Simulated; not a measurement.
Reactions of FH3SiTe, SMILES `F[SiH2][TeH]`.

Calculated with an electronic-structure code (gas phase, PBE0-D4/def2-TZVP geometries, no zero-point term in ΔE). CCSD(T)/CBS adds triple-zeta CCSD(T) − MP2 to the extrapolated MP2 energy (def2 sets, frozen cores). This one scheme is used for every species. Functionals use def2-TZVPP. B3LYP here is the variant with VWN-RPA as its local correlation; programs differ in this. Elements past krypton have def2 core potentials. For Te outer-core shells are correlated without core-valence functions, which leaves a few kJ/mol of doubt a bond. Scalar relativity is left out up to krypton. One conformer a species, not always the lowest. Close contacts that the SMILES don't draw, and that count in the energies: H···Al 1.99 Å in `O[CH2][Al]1[BH][CH2]1`.

```csv
reaction,B3LYP-D4 (kcal/mol),ωB97M-V (kcal/mol),B2PLYP (kcal/mol),CCSD(T)/CBS(def2) (kcal/mol)
`F[SiH2][TeH]` + `SS[SiH]1CO1` → `F[SiH2]SS` + `[TeH][SiH]1CO1`,0.3,-0.3,-0.3,-0.7
`F[SiH2][TeH]` + BH₃ → `B[TeH]` + `F[SiH3]`,-5.4,-4.9,-6.4,-5.9
`F[SiH2][TeH]` + `OBC(F)[SiH3]` → `O[SiH](F)[TeH]` + `BC(F)[SiH3]`,6.7,6.3,6.8,6.1
`F[SiH2][TeH]` + `BOCN` → `NC[TeH]` + `BO[SiH2]F`,-11.9,-11.6,-12.7,-13.6
`F[SiH2][TeH]` + `[SiH3][O][ZnH]` → `F[SiH2][O][ZnH]` + `[SiH3][TeH]`,-7.6,-8.0,-7.7,-8.1
`F[SiH2][TeH]` + `OC(O)(O)[SiH3]` → `OC(O)(O)[SiH2]F` + `[SiH3][TeH]`,-1.1,-1.1,-1.1,-1.0
`F[SiH2][TeH]` + `O[CH2][Al]1[BH][CH2]1` → `OC[SiH2][TeH]` + `[F][Al]1[BH][CH2]1`,-13.0,-12.9,-12.8,-13.5
`F[SiH2][TeH]` + `CB(C)CCl` → `ClC[SiH2][TeH]` + `CB(C)F`,-3.7,-3.7,-3.6,-3.0
`F[SiH2][TeH]` + `NC#CN` → `N[SiH2][TeH]` + `NC#CF`,40.5,39.7,41.0,40.2
`F[SiH2][TeH]` + `CN[SiH](O)O` → `CN([SiH2]F)[SiH](O)O` + H₂Te,-3.9,-4.7,-3.1,-3.3
```

Largest T1 diagnostic: 0.016, for `[SiH3][O][ZnH]`.

Wall-clock times of runs on species here (3 to 15 atoms): PBE0-D4/def2-TZVPP single point (30 runs), 0.25 to 15 s each on 2 to 4 threads, plus one NVIDIA H100 GPU for one of the runs; PBE0-D4/def2-TZVP vibrational analysis (20 runs), 1.5 s to 2.8 min each on 2 to 4 threads. They ran on various AMD EPYC, Arm Neoverse and Intel Xeon processors (where recorded). Some hosts and some GPUs were shared, and the program was a development build.
